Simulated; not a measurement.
The numbers below are computed, except where a source is named.
Bi53+, configuration [Ar] 3d10 4s2. Code: a radial shooting solver on a logarithmic mesh with Libxc functionals. Model: scalar-relativistic Kohn-Sham, OLYP, spin-polarised, spherical densities, finite nucleus; Fermi nuclear charge, rms radius 5.5211 fm.

Radial electron density D(r) = 4 pi r^2 rho(r):

```
   r/bohr * D(r) (the largest magnitude, 154, reaches the edge; | marks zero)
0.0006069 | *
0.0006843 |  *
0.0007715 |  *
 0.000863 |   *
 0.000973 |    *
 0.001097 |    *
 0.001237 |     *
 0.001384 |      *
  0.00156 |        *
 0.001759 |         *
 0.001983 |           *
 0.002218 |             *
 0.002501 |               *
  0.00282 |                 *
 0.003179 |                   *
 0.003556 |                      *
 0.004009 |                         *
 0.004521 |                            *
 0.005097 |                              *
 0.005701 |                                 *
 0.006428 |                                   *
 0.007247 |                                      *
 0.008171 |                                       *
 0.009213 |                                        *
  0.01031 |                                        *
  0.01162 |                                        *
   0.0131 |                                       *
  0.01477 |                                      *
  0.01652 |                                    *
  0.01863 |                                   *
    0.021 |                                   *
  0.02368 |                                    *
  0.02649 |                                      *
  0.02986 |                                         *
  0.03367 |                                             *
  0.03796 |                                                 *
  0.04246 |                                                     *
  0.04788 |                                                      *
  0.05398 |                                                     *
  0.06086 |                                                  *
  0.06808 |                                              *
  0.07676 |                                          *
  0.08654 |                                       *
  0.09758 |                                        *
     0.11 |                                          *
   0.1231 |                                             *
   0.1387 |                                              *
   0.1564 |                                            *
   0.1764 |                                     *
   0.1973 |                             *
   0.2224 |                    *
   0.2508 |             *
   0.2828 |        *
   0.3163 |     *
   0.3566 |   *
   0.4021 |  *
   0.4533 |*
   0.5071 |*
   0.5717 *
   0.6446 *
   0.7268 *
   0.8129 *
   0.9166 *
```

D(r) has 3 maxima, at r = 0.0102, 0.0486, 0.137 bohr, and minima at 0.0205, 0.0908 bohr, inside which lie 1.89, 11.09 electrons.

The calculation behind this took 0.16 s (wall time) on one thread (processor not recorded).
